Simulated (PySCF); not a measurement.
Start geometry of `N#CC[SeH]` from GFN2-xTB (Å):
```
atom  x, y, z in Å
N1     1.853   -1.335   -0.027
C2     1.072   -0.455   -0.004
C3     0.086    0.596    0.032
Se4   -1.603   -0.028   -0.699
H5     0.408    1.429   -0.601
H6    -0.058    0.943    1.064
H7    -1.724   -1.179    0.183
```

Problem. What comes out of this run: PySCF 2.14.0, PBE0-D3(BJ)/def2-SVP geometry optimisation, gas phase?

Solution. 
```
atom  x, y, z in Å
N1     1.967   -1.226   -0.014
C2     1.132   -0.425   -0.007
C3     0.068    0.559    0.022
Se4   -1.617   -0.092   -0.747
H5     0.348    1.430   -0.588
H6    -0.100    0.906    1.052
H7    -1.765   -1.180    0.232
```

The energy falls by 1.0 kcal/mol over 6 energy and gradient evaluations, the largest force component goes from 0.0352 to 3.4e-04 Eh/bohr, and the atoms move by 0.062 Å rms after alignment. The bond that changes most is C3–Se4 (ends: sp3 carbon bound to selenium; selenium bonded to C and H), which lengthens by 0.021 Å. Bonds longer at the end by more than 0.005 Å: 3 of 6; shorter: 1. Among the angles that change most is C2–C3–Se4, from 110.6° to 113.4°. Rotational constants go from 19380, 2200, 2023 to 20457, 2101, 1952 MHz. The orientation of the end geometry is arbitrary; only internal coordinates are fixed.

The run used 89 basis functions and 42 SCF cycles in all.

Not checked by PBE0-D3(BJ)/def2-SVP frequencies. One conformer, not necessarily the lowest.

The PBE0-D3(BJ)/def2-SVP geometry optimisation behind this (7 atoms in its input) took 17 s of wall time on one thread of Arm Neoverse V1, with a peak memory of 0.36 GiB. The host was shared with other jobs.
